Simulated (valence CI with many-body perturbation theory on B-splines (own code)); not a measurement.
## Forbidden lines of Rn12+

Calculated by valence CI with perturbative core correlation (CI+MBPT): six valence electrons over a frozen Dirac-Fock core [Xe] 4f14, a basis of 7 s, 7 p, 8 d, 6 f, 4 g, 1 h functions for each j, with the one-electron correlation potential Σ1, the two-electron term Σ2, the three-electron term Σ3, Breit, model QED; selected CI, second order for the rest, scaled by the run's own slope (own B-spline code, finite nucleus).

No measured spectrum was set against this ion. As an estimate, terms of the open shell hold to 2 to 4 % of their energy, and close levels can change places. Core correlation moves these levels by up to 2500 cm⁻¹, and in measured spectra 5 to 20 % of such shifts remained as error; rates that hang on mixing are uncertain with them. Not all symmetries were solved, so the list stops early. Among the levels kept, up to 870 cm⁻¹ of a level comes from second order outside the variational space, and about a tenth of that is noise between levels of different J, which matters for small intervals. Only levels of the ground parity were solved; by the run's estimate the other parity begins above the list, which can be wrong where configurations are misplaced.

Lines 1 to 9 of 9 in falling wavelength, among levels below 49449 cm⁻¹, chosen from the decays that carry over 1 % of a level's rate. Wavelengths and rates use the calculated energies, so an error of 2000 cm⁻¹ moves a line at 10090 Å by 20 % and its rate by three times that or more. Electric multipoles are in the length gauge, E1 and E2 with the static RPA response of the core. Weak lines are less certain than strong ones. Lines between different terms over intervals too small for the method are left out, as are lines whose strength nearly cancels. The highest levels of a list are the least certain.

Levels are named by their leading jj configuration (3d3/2^4 stands for four electrons in 3d with j = 3/2), which in mixed levels can hold well under half, so a name can repeat and another be missing.

```csv
λ vac (Å),Upper,Lower,Type,A (s⁻¹),Branch %
10090,(5d3/2^4 5d5/2^2) J=2,(5d3/2^4 5d5/2^2) J=4,E2,1.21e-03,100.0
10010,(5d3/2^3 5d5/2^3) J=1,(5d3/2^4 5d5/2^2) J=0,M1,2.19e+01,2.6
9524,(5d3/2^3 5d5/2^3) J=5,(5d3/2^3 5d5/2^3) J=4,M1,1.16e+01,4.8
5685,(5d3/2^4 5d5/2^2) J=0,(5d3/2^4 5d5/2^2) J=2,E2,6.74e-02,100.0
4691,(5d3/2^3 5d5/2^3) J=3,(5d3/2^4 5d5/2^2) J=2,M1,1.39e+02,15.8
3626,(5d3/2^3 5d5/2^3) J=1,(5d3/2^4 5d5/2^2) J=2,M1,8.26e+02,97.4
3202,(5d3/2^3 5d5/2^3) J=3,(5d3/2^4 5d5/2^2) J=4,M1,7.40e+02,84.2
2626,(5d3/2^3 5d5/2^3) J=4,(5d3/2^4 5d5/2^2) J=4,M1,1.09e+03,99.9
2059,(5d3/2^3 5d5/2^3) J=5,(5d3/2^4 5d5/2^2) J=4,M1,2.30e+02,94.8
```

The run behind this took 47 min of wall time on one thread of Intel Xeon at 2.3 GHz. The host was shared with other jobs, which can slow a run.
